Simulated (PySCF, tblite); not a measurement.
Isomers of C6H15PS. Computed values, GFN2-xTB/tblite, gas phase, harmonic and unscaled. Against measured fundamentals such values can be off by several per cent, at times by over 20. Modes of hydrogen on phosphorus can be 10 to 20 % off. One conformer each.

Electronic energies: PBE0/pcSseg-1 single points on the GFN2-xTB geometries (PySCF, gas phase).

| SMILES | electronic energy, lowest = 0 (kJ/mol) |
| --- | --- |
| CC(C)CP(C)(C)=S | 0.0 |
| CSCPC(C)(C)C | 150.5 |
| CCCCPCSC | 145.3 |
| CCC(C)(C)[P@@H](C)=S | 44.8 |

Question: How do GFN2-xTB zero-point energies change the relative energies?

Answer: 
| SMILES | ZPE (kJ/mol) | of it from modes above 1550 cm⁻¹ | electronic (kJ/mol) | with ZPE, lowest = 0 (kJ/mol) | lowest mode (cm⁻¹) | rings |
| --- | --- | --- | --- | --- | --- | --- |
| CC(C)CP(C)(C)=S | 515.5 | 269.2 | 0.0 | 0.0 | 68 | 0 |
| CCC(C)(C)[P@@H](C)=S | 515.0 | 265.1 | 44.8 | 44.3 | 56 | 0 |
| CCCCPCSC | 512.2 | 263.8 | 145.3 | 141.9 | 28 | 0 |
| CSCPC(C)(C)C | 509.6 | 265.5 | 150.5 | 144.6 | 9 | 0 |

The zero-point energies span 5.9 kJ/mol, from `CSCPC(C)(C)C` to `CC(C)CP(C)(C)=S`. The order is unchanged.

Question: And how do the electronic energies of GFN2-xTB itself compare?

Answer: `CC(C)CP(C)(C)=S` 0.0; `CCC(C)(C)[P@@H](C)=S` 2.0; `CCCCPCSC` 141.1; `CSCPC(C)(C)C` 143.5 kJ/mol, lowest = 0. Against the energies above, taken from the same isomer `CC(C)CP(C)(C)=S`, the largest difference is 42.8 kJ/mol.

Question: What do entropy and thermal enthalpy add at 298.15 K and 1 bar (rigid rotor, harmonic oscillator, one conformer each)?

Answer: 
| SMILES | point group | symmetry number | S (J/(mol K)) | H − H(0) (kJ/mol) | ZPE + H − H(0) − TS (kJ/mol) |
| --- | --- | --- | --- | --- | --- |
| CC(C)CP(C)(C)=S | C1 | 1 | 446.7 | 34.37 | 416.7 |
| CCC(C)(C)[P@@H](C)=S | C1 | 1 | 438.9 | 33.58 | 417.7 |
| CCCCPCSC | C1 | 1 | 474.4 | 34.89 | 405.6 |

Not tabulated: `CSCPC(C)(C)C` (lowest mode only 9 cm⁻¹).

Wall times with 23 atoms in the input, where recorded: PBE0/pcSseg-1 NMR shielding in PySCF (4 runs), 41 to 84 s each. They ran on one thread of various Arm Neoverse and Intel Xeon processors (where recorded). The times give a sense of scale. Some hosts were shared with other jobs, which can slow a run.
